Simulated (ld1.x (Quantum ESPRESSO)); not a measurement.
**californium (Cf): excitation energies, all-electron against TM**

* Element: californium
* Generator: ld1.x (Quantum ESPRESSO) 7.5
* Type: norm-conserving Troullier–Martins (Kleinman–Bylander form)
* Functional: BP86
* Relativity: scalar-relativistic
* Frozen core: [Xe] 4f14 5d10 6s2
* Valence charge: 18
* Reference configuration: 5f10 6p6 6d0 7s1.75 7p0.25
* Partial waves: 6p (bound): rc 2.40 bohr; 6d (bound, empty): rc 2.55 bohr; 5f (bound): rc 1.25 bohr; 7s (bound): rc 3.35 bohr
* Local potential: the s channel
* Core correction: a·sin(br)/r model core inside 0.85 bohr

Occupied shells without a wave of their own: 7p. They enter only through the test configuration that unscreens the potential, and ld1.x also counts them in the model core charge.

Energies are relative to the spin-unpolarised reference configuration 5f10 6p6 6d0 7s1.75 7p0.25; without spin polarisation the order of configurations can differ from experiment.

ld1.x takes every shell without a wave as core, so the model core holds the 7p electrons as well and exchange and correlation see them twice. This cancels in the reference configuration, but the file is broken for other ones, and its errors say nothing about a proper core correction.

```tsv
valence configuration	charge	ΔE all-electron (eV)	error AE − PS (meV)
5f10 6p6 6d0 7s2 7p0	0	-0.804	+33
5f10 6p6 6d0 7s1 7p0	+1	5.978	+30
5f10 6p6 6d0 7s0 7p0	+2	18.347	-73
5f10 6p6 6d0 7s0 7p1	+1	10.319	-296
5f10 6p6 6d0 7s1 7p1	0	2.512	-160
5f10 6p5 6d0 7s2 7p0	+1	28.387	-92
5f9 6p6 6d1 7s1 7p0	+1	11.661	-283
```

Levels in the configuration 5f10 6p6 6d0 7s2 7p0:

| level | all-electron (eV) | pseudo (eV) |
| --- | --- | --- |
| 5f | -4.174 | -4.145 |
| 6p | -24.257 | -24.219 |
| 7s | -4.139 | -4.112 |

Timing: the calculation behind this needed 2 s (wall time) on one thread (processor not recorded).
